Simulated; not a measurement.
Results at the PBE0-D4/def2-TZVP geometry: HOMO–LUMO gap (B3LYP/def2-TZVPP) 5.14 eV; LUMO energy (PBE0/def2-TZVPP) -0.23 eV; LUMO energy (ωB97M-V/def2-TZVPP) 1.59 eV.

Each molecule was computed in one conformer, which needn't be the lowest.

Question: Which molecule gave them?
A. `[CH3][Al]([F])[O][GeH3]`
B. `N/C(Cl)=[CH]/[AlH2]`
C. `NC1=[CH][GeH2][O]1`
D. `[OH][GeH2][C]1=CN1`

Answer: C. The others give `[OH][GeH2][C]1=CN1`: 4.85, -0.90, 1.10; `N/C(Cl)=[CH]/[AlH2]`: 4.88, -1.31, 0.35; `[CH3][Al]([F])[O][GeH3]`: 7.75, -0.43, 1.12.

B3LYP here is the variant with VWN-RPA as its local correlation; programs differ in this.

Wall-clock times of runs on species here (10 atoms): B97M-V/def2-TZVPP single point, 2.9 s; PBE0-D4/def2-TZVP vibrational analysis, 67 s. They ran on 4 threads of AMD EPYC 9R45. The hosts were shared, and the program was a development build.
